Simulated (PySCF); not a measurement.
Match each property card to its molecule.

Structures:
1. `CC(C)(C)CO`
2. `C(#N)[C@H]1C[C@@H](Cl)C1`
3. `O=[P@@H](P)C1CCC1`

Card P (geometry GFN2-xTB):
* Rotational constants A, B, C: 2.497, 1.523, 1.177 GHz
* Static isotropic polarisability (wB97X-D/def2-SVPD): 94.6 au
* Strongest line among the 8 lowest singlet transitions (TDDFT wB97X-D/def2-SVPD): S5 at 7.33 eV (169 nm, f = 0.104)
* HOMO energy (wB97X-D/def2-SVPD): -9.32 eV
* Isotropic shieldings of nuclei other than C and H, by class (GIAO PBE0/pcSseg-1): 219 (1 O), 305 (1 P), 559 (1 P) ppm

Card Q (geometry GFN2-xTB):
- Rotational constants A, B, C: 4.414, 2.602, 2.591 GHz
- Static isotropic polarisability (PBE0/def2-SVPD): 67.1 au
- Lowest triplet excitation (Tamm–Dancoff) (TDA PBE0/def2-SVPD): 6.67 eV
- Dipole moment (PBE0/def2-SVPD): 1.69 D
- Lowest singlet excitation (TDDFT PBE0/def2-SVPD): 6.92 eV (179 nm, f = 0.001)

Card R (geometry GFN2-xTB):
* Rotational constants A, B, C: 5.373, 1.138, 1.103 GHz
* Static isotropic polarisability (PBE0/def2-SVPD): 73.0 au
* Point group: Cs
* Lowest singlet excitation (TDDFT PBE0/def2-SVPD): 7.25 eV (171 nm, f = 0.001)
* Lowest triplet excitation (Tamm–Dancoff) (TDA PBE0/def2-SVPD): 6.33 eV
* Dipole moment (PBE0/def2-SVPD): 4.11 D
* Strongest line among the 6 lowest singlet transitions (TDDFT PBE0/def2-SVPD): S6 at 7.90 eV (157 nm, f = 0.018)

All species are isolated and taken at one optimised geometry, non-relativistic unless stated; the electronic structure was computed with PySCF and density fitting. NMR classes are plain means over equivalent atoms (diastereotopic ones count apart unless rotation or inversion swaps them), as if these changed places fast.

Which card belongs to which structure?

P = 3, Q = 1, R = 2. What ties each card to its structure:
- 1 (card Q), C5H12O, monoisotopic mass 88.1 u, 6 heavy atoms: a nearly prolate symmetric top with C = 2.591 GHz, the highest such constant on the cards; polarisability 67.1 au for 50 electrons; dipole 1.69 D.
- 2 (card R), C5H6ClN, monoisotopic mass 115.0 u, 7 heavy atoms: point group Cs; an asymmetric top with C = 1.103 GHz, the lowest such constant on the cards; polarisability 73.0 au for 60 electrons; dipole 4.11 D.
- 3 (card P), C4H10OP2, monoisotopic mass 136.0 u, 7 heavy atoms: an asymmetric top with C = 1.177 GHz; polarisability 94.6 au for 72 electrons.

Wall times: PBE0/pcSseg-1 NMR shielding (17 atoms), 26 s on one thread of Arm Neoverse V1; TDDFT PBE0/def2-SVPD (2 runs, 13 to 18 atoms), 26 to 36 s each on one thread of Arm Neoverse V1; TDDFT wB97X-D/def2-SVPD (17 atoms), 47 s on one thread of Arm Neoverse V2. Each time covers all that its run computed. The hosts were shared with other jobs.
